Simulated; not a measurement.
Al V, 9 electrons, occupied as [He] 2s2 2p5 (the NIST ground configuration).

Method: Dirac Kohn-Sham, RPBE, spin-unpolarised, spherical densities, point nucleus; open shells fill j = l - 1/2 first; computed with a radial shooting solver on a logarithmic mesh with Libxc functionals.

Energy parts (eV):
| part | energy |
|---|---|
| total | -6432.719 |
| kinetic | 6449.796 |
| electron-nucleus | -14760.643 |
| Hartree | 2332.771 |
| exchange-correlation | -454.643 |

Orbitals (lengths in bohr, moments of r in powers of bohr; <r^-3> diverges for s and p1/2; r(max) is where P^2 peaks; r(90%) holds 90 % of the orbital's charge):
| orbital | occ. | eigenvalue (eV) | r(max) | <r^-3> | r(90%) | <r> | small-component weight |
|---|---|---|---|---|---|---|---|
| 1s1/2 | 2 | -1591.045 | 0.07831 | - | 0.215 | 0.1200 | 2.12e-03 |
| 2s1/2 | 2 | -176.4325 | 0.4877 | - | 0.946 | 0.6030 | 3.08e-04 |
| 2p1/2 | 2 | -138.9171 | 0.4154 | - | 0.943 | 0.5650 | 2.89e-04 |
| 2p3/2 | 3 | -138.4265 | 0.4169 | 39.22 | 0.945 | 0.5668 | 2.87e-04 |
| 3s1/2 | 0 | -48.5859 | 1.612 | - | 2.63 | 1.791 | 6.96e-05 |

The highest occupied level is 2p3/2 at -138.43 eV. The density falls to 0.001 e/bohr^3 at r = 1.84 bohr.

The calculation behind this needed 0.06 s of wall time on one thread (processor not recorded).
